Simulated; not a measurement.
Several starts with the same atoms were relaxed. C3H8Ge2, drawn as [GeH3][CH2][C]1=[CH][GeH2]1. Multiplicity 1 throughout.

Atoms are numbered as in this geometry, which each start damages in one way:

```xyz
13

Ge     1.7996    -0.8341     0.6307
C      0.9337     0.1664    -0.7947
C     -0.4746     0.4627    -0.4115
C     -1.4536     1.4749    -0.0378
Ge    -2.1204    -0.2107    -0.0509
H      1.0308    -2.1593     0.8659
H      1.7847     0.0089     1.9312
H      3.2633    -1.1446     0.2271
H      1.4802     1.1174    -0.9613
H      0.9445    -0.4342    -1.7273
H     -1.6561     2.5248     0.1417
H     -3.1292    -0.3242    -1.2221
H     -2.4028    -0.6479     1.4090
```
Charge 0, spin multiplicity 1.

The numbers are results of PBE0/def2-TZVP, restricted, not measurements.

|  | start | first stationary point | final structure | point group | ΔE (kcal/mol) |
|---|---|---|---|---|---|
| A | positions of C2 and Ge5 exchanged | minimum | [GeH3][GeH2][C]1=CC1 | C1 | 5.2 |
| B | positions of Ge1 and C2 exchanged | minimum | [CH3][GeH2][C]1=[CH][GeH2]1 | C1 | 0.0 |
| C | all coordinates scaled by 0.85 | minimum | same bonds | C1 | 6.7 |
| D | all coordinates scaled by 1.40 | minimum | same bonds | C1 | 6.7 |
| E | bond Ge1-C2 stretched by 0.9 A | minimum | same bonds | C1 | 6.7 |

ΔE is the electronic energy of the final structure above the lowest one found. Bonds are judged by distance (1.2 times the sum of covalent radii, 1.32 for bridging hydrogen, 1.5 where pieces are held stiffly; atoms across a flat four-ring of two O, N, S or halogen bridges, and doubly bridged s-block atoms, are not joined). These are local relaxations, not a global search.
The multiplicity was held at 1; other spin states were not compared, and one may lie lower.
